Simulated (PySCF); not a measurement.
fluoronium with 1 HF (F2H3), SMILES F.[FH2+] (of its parts, which are bonded in the computed structure), charge +1, multiplicity 1.

Geometry: ωB97X-D3(BJ)/def2-TZVP.

Two levels are set side by side: PBE/def2-TZVPD (PySCF) and ωB97X/def2-TZVPD (PySCF). Same geometry, gas phase. Differences are taken from unrounded values.

```csv
quantity,PBE
orbital gap (eV),11.03
highest occupied level (eV),-18.58
lowest empty level (eV),-7.55
mean polarisability (bohr³),10.4
```

**Question.** These are the PBE values. What does ωB97X give? (Estimate from the structure and the level; the computed values follow.)

**Answer.** 
```csv
quantity,ωB97X,PBE minus ωB97X
orbital gap (eV),19.33,-8.30
highest occupied level (eV),-23.45,4.87
lowest empty level (eV),-4.12,-3.43
mean polarisability (bohr³),9.9,0.5
```

Without exact exchange PBE keeps part of each electron's self-repulsion, which lifts occupied levels and narrows the gap. PBE's more diffuse valence density responds more strongly to a field. Differences between two approximate levels are no errors against the true value.

Rough cost on one machine, each run with all the roots and properties that it gave: ωB97X against PBE within a factor of 2.
